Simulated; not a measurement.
Q: Coulomb parameter of the 5d shell of the rhenium ion Re3+ in the model configuration [Xe] 4f14 5d2.5 6s1.5, as a second difference U = [E(n + 0.25) + E(n - 0.25) - 2 E(n)] / (0.25)^2 with all orbitals relaxed. "Bare": the charge of the atom changes with n. "Screened": the 6s shell takes up the change at fixed total charge, which measures U(5d,5d) + U(6s,6s) - 2 U(5d,6s). Calculated with a radial shooting solver on a logarithmic mesh with Libxc functionals: Dirac Kohn-Sham, PBEsol, spin-unpolarised, spherical densities, finite nucleus; open shells are shared between the two j in proportion to 2j + 1; Fermi nuclear charge, rms radius 5.3698 fm. Estimate both.

A: U(bare) = 12.647 eV, U(screened by 6s) = 1.069 eV.

Timing: 5 timed runs behind this took 0.13 s of wall time each, on one thread (processor not recorded).
